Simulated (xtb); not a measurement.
xtb input (GFN2-xTB):

```bash
xtb mol.xyz --gfn 2 --sp --chrg -1 --uhf 0
```
mol.xyz:
```
3

In     0.31311130    -0.00154110     0.37595852
Cl     1.11286356     0.35742091    -1.84301345
Cl    -2.01536082    -0.35297892     0.75936830
```

End of the output:

```
         :::::::::::::::::::::::::::::::::::::::::::::::::::::
         ::                     SUMMARY                     ::
         :::::::::::::::::::::::::::::::::::::::::::::::::::::
         :: total energy             -10.701642056276 Eh    ::
         :: gradient norm              0.061812012230 Eh/a0 ::
         :: HOMO-LUMO gap              5.059248323162 eV    ::
         ::.................................................::
         :: SCC energy               -10.704199997310 Eh    ::
         :: -> isotropic ES            0.127404854420 Eh    ::
         :: -> anisotropic ES         -0.000332901280 Eh    ::
         :: -> anisotropic XC         -0.003280161312 Eh    ::
         :: -> dispersion             -0.002253833829 Eh    ::
         :: repulsion energy           0.002557941034 Eh    ::
         :: add. restraining           0.000000000000 Eh    ::
         :: total charge              -1.000000000000 e     ::
         :::::::::::::::::::::::::::::::::::::::::::::::::::::

           -------------------------------------------------
          |                Property Printout                |
           -------------------------------------------------

    * Orbital Energies and Occupations

         #    Occupation            Energy/Eh            Energy/eV
      -------------------------------------------------------------
         1        2.0000           -0.8559756             -23.2923
         2        2.0000           -0.8558107             -23.2878
         3        2.0000           -0.3121686              -8.4945
         4        2.0000           -0.2508044              -6.8247
         5        2.0000           -0.2426346              -6.6024
         6        2.0000           -0.2415310              -6.5724
         7        2.0000           -0.2396003              -6.5199
         8        2.0000           -0.2341315              -6.3710
         9        2.0000           -0.1778287              -4.8390 (HOMO)
        10                          0.0080953               0.2203 (LUMO)
        11                          0.0733460               1.9958
        12                          0.1433138               3.8998
        13                          0.1625212               4.4224
        14                          0.1925049               5.2383
Note: The following floating-point exceptions are signalling: IEEE_UNDERFLOW_FLAG IEEE_DENORMAL
normal termination of xtb
        15                          0.2279479               6.2028
        16                          0.2446335               6.6568
        17                          0.2449212               6.6646
        18                          0.2450594               6.6684
        19                          0.2451014               6.6695
        20                          0.2456844               6.6854
       ...                                ...                  ...
        27                          0.9624176              26.1887
      -------------------------------------------------------------
                  HL-Gap            0.1859240 Eh            5.0592 eV
             Fermi-level           -0.0848667 Eh           -2.3093 eV

     #   Z          covCN         q      C6AA      α(0)
     1  49 In       1.564     0.106   386.793    44.569
     2  17 Cl       0.782    -0.553   117.528    16.584
     3  17 Cl       0.782    -0.553   117.528    16.584

 Mol. C6AA /au·bohr⁶  :       1669.865614
 Mol. C8AA /au·bohr⁸  :     140669.068415
 Mol. α(0) /au        :         77.736032

Wiberg/Mayer (AO) data.
largest (>0.10) Wiberg bond orders for each atom

 ---------------------------------------------------------------------------
     #   Z sym  total        # sym  WBO       # sym  WBO       # sym  WBO
 ---------------------------------------------------------------------------
     1  49 In   1.654 --     2 Cl   0.827     3 Cl   0.827
     2  17 Cl   0.841 --     1 In   0.827
     3  17 Cl   0.841 --     1 In   0.827
 ---------------------------------------------------------------------------

Topologies differ in total number of bonds
Writing topology from bond orders to xtbtopo.mol

molecular dipole:
                 x           y           z       tot (Debye)
 q only:        1.005      -0.005       1.207
   full:        0.911      -0.004       1.093       3.617
molecular quadrupole (traceless):
                xx          xy          yy          xz          yz          zz
 q only:       -6.282      -3.285       8.611      10.673       2.744      -2.329
  q+dip:       -7.961      -4.121      11.138      12.909       3.447      -3.177
   full:       -8.966      -4.577      12.896      13.585       3.835      -3.930

           -------------------------------------------------
          | TOTAL ENERGY              -10.701642056276 Eh   |
          | GRADIENT NORM               0.061812012230 Eh/α |
          | HOMO-LUMO GAP               5.059248323162 eV   |
           -------------------------------------------------

------------------------------------------------------------------------
------------------------------------------------------------------------
 total:
 SCF:
```

This state (charge -1, singlet) is run at the relaxed geometry of the species with charge 0 and multiplicity 2.
